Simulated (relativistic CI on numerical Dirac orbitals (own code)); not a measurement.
Calculated at this level of theory: Dirac-Coulomb-Breit CI, orbitals from a KLI potential per configuration, model QED (radiative potential, 1s self-energy scaled to tabulated hydrogen-like ionisation energies), unscaled Slater integrals (own radial code, finite nucleus).

The strongest absorption lines from the ground level of an ion, among the configurations computed and to levels below about 570 eV (vacuum wavelength in Å, gf): 29.479 (0.62), 29.906 (2.5), 40.222 (4.2), 40.238 (3), 40.272 (6.6), 48.893 (1.2), 67.876 (5.7), 69.123 (2.8).

Which ion is it?
A. Rf³⁹⁺
B. Rf³⁷⁺
C. Rf³⁵⁺
D. Cf³¹⁺

B. Rf³⁷⁺ has 67 electrons and the ground level 4f14.5s2.5p5 2P°_3/2; the strongest line goes to 4f14.5s2.5p4.5d 2D_5/2. The pattern of lines fixes the number of electrons, and along that sequence the line energies rise steadily with the charge (about as its square where n changes within one kind of shell, about linearly where n is kept but much faster in heavy ions where fine structure, which grows about as Z⁴, sets the gap, and irregularly where shells cross), which fixes Z. Configurations outside the model, such as inner-shell arrays, can give stronger lines. At this charge energies of transitions that change n are usually good to better than 1 %, and those within a shell (Δn = 0) to a few per cent.

LS names give the leading component of a level, which can be under half, so a name can repeat, a term be missing and a line seem to break the LS rules.

Cost: the calculation behind this took 1.1 s of wall time on one thread of Arm Neoverse V2. The host was shared with other jobs, which can slow a run.
